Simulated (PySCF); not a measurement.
## Astatine: a sound run and one with changed settings

Sound run: At(2+) [Xe] 4f14 5d10 6s2 6p3, At(3+) [Xe] 4f14 5d10 6s2 6p2. Computed with PySCF 2.14 in def2-SVP with the def2 core potential (60 electrons) (4s4p2d, 26 functions), with a scalar-relativistic core potential. The sound run starts from symmetry-adapted Hartree-Fock orbitals and uses a fine grid where one is needed.

Changed run: 14 angular points. This setting is unsound on purpose.

```
species  method  sound run (hartree)  changed run (hartree)  converged
 At(2+)     UHF           -260.41149             -260.41149        yes
 At(2+)  M06-2X           -261.34559             -261.34559        yes
 At(2+)     LDA           -261.10352             -261.10352        yes
 At(3+)     UHF           -259.37550             -259.37550        yes
 At(3+)  M06-2X           -260.28637             -260.28608        yes
 At(3+)     LDA           -260.04462             -260.04511        yes
```

Ionisation energy of At(2+):

| method | sound run (eV) | changed run (eV) |
| --- | --- | --- |
| UHF | 28.191 | 28.191 |
| M06-2X | 28.823 | 28.831 |
| LDA | 28.814 | 28.801 |

A coarse angular grid integrates products of high-l functions wrongly, so density functionals can shift, and the SCF can exploit the error; Hartree-Fock and MP2 need no grid.

For comparison, NIST gives 26.58 ± 0.05 eV between the lowest levels.

Time and hardware: 14 of the runs behind this (PySCF) needed 0.02 to 0.64 s of wall time each (median 0.06 s), on one thread of Arm Neoverse V2. The hosts were shared with other jobs, which can slow a run. Work shared with other runs, such as the integrals, isn't counted.
